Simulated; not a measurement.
Values are calculated unless marked as measured or tabulated.
All-electron atom: neutral tennessine in [Rn] 5f14 6d10 7p5 7d2 (a chosen configuration; the ground configuration is not known). Code: a radial shooting solver on a logarithmic mesh with Libxc functionals. Model: Dirac Kohn-Sham, PBE, spin-unpolarised, spherical densities, finite nucleus; open shells are shared between the two j in proportion to 2j + 1; Fermi nuclear charge, rms radius 6.13 fm (estimated from 0.836 A^(1/3) + 0.57 fm).

Unscreened Slater integrals over Kohn-Sham orbitals (eV). Large and small components are both included.

integral           value
F0(7d5/2,7d5/2)   4.4257
F2(7d5/2,7d5/2)   2.2401
F4(7d5/2,7d5/2)   1.4485
F0(7d5/2,7d3/2)   4.6427
F2(7d5/2,7d3/2)   2.3414
G2(7d5/2,7d3/2)   2.3278
G4(7d5/2,7d3/2)   1.5080
F0(7d5/2,7p3/2)   5.5680
F2(7d5/2,7p3/2)   2.1421
G1(7d5/2,7p3/2)   1.9042
G3(7d5/2,7p3/2)   1.1927
F0(7d5/2,7p1/2)   5.7433
G3(7d5/2,7p1/2)  0.50197
F0(7d3/2,7d3/2)   4.8975
F2(7d3/2,7d3/2)   2.4921
F0(7d3/2,7p3/2)   6.0469
F2(7d3/2,7p3/2)   2.5415
G1(7d3/2,7p3/2)   2.5319
G3(7d3/2,7p3/2)   1.5729
F0(7d3/2,7p1/2)   6.2840
G1(7d3/2,7p1/2)   1.1109
F0(7p3/2,7p3/2)   8.9770
F2(7p3/2,7p3/2)   4.9284
F0(7p3/2,7p1/2)   10.030
G2(7p3/2,7p1/2)   4.3578
F0(7p1/2,7p1/2)   11.841

The run behind this took 0.29 s of wall time on one thread of Arm Neoverse N1. The host was shared, so the time is rough.
